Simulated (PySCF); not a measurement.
Work out the structure from these simulated measurements.

Elements present: C, Ga, H and N. Monoisotopic mass: 162.0647 u.

| Quantity | Value |
| --- | --- |
| Rotational structure | rotational constants A, B, C: 4.011, 0.716, 0.672 GHz [PBE0-D3(BJ)/def2-SVP] |
| UV, strongest line | among the 15 lowest singlet transitions: S7 at 6.85 eV (181 nm, f = 0.101) [TDDFT B3LYP/def2-SVPD] |
| Triplet | lowest triplet excitation (Tamm–Dancoff): 5.69 eV [TDA B3LYP/def2-SVPD] |
| Dipole | 0.09 D [B3LYP/def2-SVPD] |
| XPS | C1s 291.4 (×4), N1s 405.2 (×2) eV [ΔSCF SCAN, pcX-2 on the ionised atom, pcseg-1 elsewhere, spin-free X2C] |
| NMR, other nuclei | isotropic shieldings of nuclei other than C and H, by class: 209 (2 N), 1552 (1 Ga) ppm [GIAO B3LYP/pcSseg-1 (pcSseg-2 on Ga)] |
| UV, first state | lowest singlet excitation: 5.83 eV (213 nm, f = 0.003) [TDDFT B3LYP/def2-SVPD] |
| Couplings | largest of the computed one-bond spin–spin couplings (means over like bonds): 13C–1H +128.8 (×12), 15N–1H -66.6 (×2), 15N–13C -3.3 (×4) Hz [PBE/pcJ-1 (pcSseg-1 on Ga), spin–dipole term left out for some pairs] |
| 13C NMR | chemical shifts (computed TMS as zero) by class: 38.7 (4 C) ppm [GIAO B3LYP/pcSseg-1 (pcSseg-2 on Ga)] |
| 1H NMR | chemical shifts (computed TMS as zero) by class: 3.73 (3 H), 2.26 (12 H), 0.22 (2 H) ppm [GIAO B3LYP/pcSseg-1 (pcSseg-2 on Ga)] |

The electronic properties come from PySCF, for the isolated species, density fitting. Levels stand in brackets. Isolated species at its PBE0-D3(BJ)/def2-SVP geometry, gas phase. The calculation (core ionisation apart) is non-relativistic and has no spin–orbit coupling, an omission that weighs most on gallium. NMR values are class means; diastereotopic atoms form classes of their own.

Question: Which formula fits the mass and the elements?

Answer: C4H17GaN2 (calculated 162.0647). No other formula that holds each of these elements comes within 0.0003 u with a fitting electron parity and a possible valence count.

Question: What is the compound? Reason from the data.

Answer: 4 carbons fall into 1 class: carbon bonded to N and 3 H (38.7 ppm, 4 C). Hydrogen classes from least to most shielded: 3 H on a gallium bonded to 2 N and 3 H (3.73 ppm), 12 H on 4 like atoms (carbon bonded to N and 3 H) (2.26 ppm, a mean of values up to 0.8 ppm apart in this geometry), 2 H on 2 like atoms (nitrogen bonded to 2 C, Ga and H) (0.22 ppm). The other shieldings belong to: 209 ppm, nitrogen bonded to 2 C, Ga and H; 1552 ppm, gallium bonded to 2 N and 3 H. The couplings run between: +128.8 Hz, carbon bonded to N and 3 H and its hydrogen (with 11 like pairs); -66.6 Hz, nitrogen bonded to 2 C, Ga and H and its hydrogen (with 1 like pair); -3.3 Hz, nitrogen bonded to 2 C, Ga and H and carbon bonded to N and 3 H (with 3 like pairs). The core levels belong to: C1s 291.4 eV, carbon bonded to N and 3 H; N1s 405.2 eV, nitrogen bonded to 2 C, Ga and H. One atom of each topological class was ionised and stands for its class. No core level of Ga was computed. The optimised geometry has point group C2 and is an asymmetric top. Structure: `[H][Ga]([H])([H])(<-[NH](C)C)<-[NH](C)C` (Ga(NHMe2)2H3). The assignments are read from this structure; whether some other isomer fits the data as well wasn't checked. NMR values of atoms bound to Ga lack the spin–orbit term that these neighbours bring.

Run times: 5 timed runs behind this (inputs of 24 atoms) took 28 s to 2.3 min of wall time each (median 59 s), on 2 threads of Intel Xeon Platinum 8488C. Of these: B3LYP/pcSseg-1 Ga:pcSseg-2 NMR shielding, 31 s; PBE/pcJ-1 Ga:pcSseg-1 indirect spin-spin coupling, 59 s; TDDFT B3LYP/def2-SVPD, 64 s; PBE0-D3(BJ)/def2-SVP geometry optimisation, 2.3 min. The times give a sense of scale, and aren't a controlled comparison. The hosts were shared with other jobs, which can slow a run.
